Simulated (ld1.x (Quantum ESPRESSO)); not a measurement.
# LDA (PZ) ultrasoft dataset for Nb, fully relativistic all-electron reference.

ld1.x (Quantum ESPRESSO) 7.5 input, shortened:

```
&input
   title='Nb', zed=41., rel=2, dft='PZ', iswitch=3,
   config='[Kr] 4d4.5 5s0.5 5p0', rel_dist='average'
 /
 &inputp
   pseudotype=3, tm=.true., lloc=-2, rcloc=0.40,
   nlcc=.false.,
   which_augfun='PSQ', rmatch_augfun=0.35
 /
6
5S  1  0   0.50   0.00  2.45  3.15  0.0
5S  1  0   0.00   2.25  2.45  3.15  0.0
4P  2  1   6.00   0.00  0.40  0.50  0.0
5P  3  1   0.00   0.00  0.40  0.50  0.0
4D  3  2   4.50   0.00  2.05  2.35  0.0
4D  3  2   0.00   5.10  2.05  2.35  0.0
 &test
   configts(1)='4p6 4d4.5 5s0.5 5p0'
 /
```

Open shells are filled in proportion to 2j + 1 (rel_dist='average').

All-electron outer shells of the reference configuration (LDA (PZ), scalar-relativistic, ld1.x):

```tsv
shell	level (eV)	outermost node (bohr)	outermost maximum (bohr)
3d	-195.58	–	0.33
4s	-57.50	0.53	1.02
4p	-33.70	0.54	1.12
5s	-3.93	1.41	3.08
4d	-2.60	0.55	1.53
5p	-1.10	1.63	4.31
```

Problem. Does the generator finish with these settings?

Solution. No. ld1.x (Quantum ESPRESSO) 7.5 stopped with "compute_chi: chi too large beyond r_c": the function χ = (ε − T − V_loc)φ does not vanish beyond the cutoff radius. The 4p radius of 0.50 bohr lies inside the outermost node of the all-electron wave at 0.54 bohr.

Run time: the calculation behind this lasted 0.12 s of wall time on one thread (processor not recorded).
